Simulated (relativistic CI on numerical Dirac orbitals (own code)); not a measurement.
## Radial parameters of Lr⁹⁶⁺

Method of calculation: Dirac-Coulomb-Breit CI, separate exchange-only KLI orbitals for each configuration, a model potential for QED, unscaled Slater integrals (own radial code, finite nucleus).

Slater integrals F^k, G^k are unscaled and averaged over j, outside the closed core 1s2; ζ comes from projecting the Hamiltonian with its Breit term on Σ l·s of the shell.

- 2s²2p³: F^2(2p,2p) = 2.0605e+06, ζ(2p) = 3.8263e+07 cm⁻¹; <r>(2p) = 0.04376, <r^2>(2p) = 0.002391 (bohr units).
- 2s2p⁴: F^2(2p,2p) = 2.0596e+06, G^1(2s,2p) = 2.3451e+06, ζ(2p) = 3.8249e+07 cm⁻¹; <r>(2s) = 0.04597, <r^2>(2s) = 0.002574, <r>(2p) = 0.04378, <r^2>(2p) = 0.002393 (bohr units).
- 2p⁵: ζ(2p) = 3.8236e+07 cm⁻¹; <r>(2p) = 0.04381, <r^2>(2p) = 0.002397 (bohr units).

Averages of the first 10 configurations, taken without configuration mixing, which lowers the lowest level and can move excited configurations by several eV; other configurations of the list can lie among them:

```tsv
Configuration	Parity	States	Average energy above the lowest level (eV)
2s²2p³	odd	20	7084.5
2s2p⁴	even	30	12458.4
2p⁵	odd	6	17932.2
2s²2p²3s	even	30	26046.9
2s²2p²3p	odd	90	27624.4
2s²2p²3d	even	150	28732.5
2p⁴3s	even	30	36816.9
2p⁴3p	odd	90	38370.3
2p⁴3d	even	150	39480.9
2s2p³3s	odd	80	31381.7
```

Cost: the calculation behind this needed 0.67 s of wall time on one thread (processor not recorded).
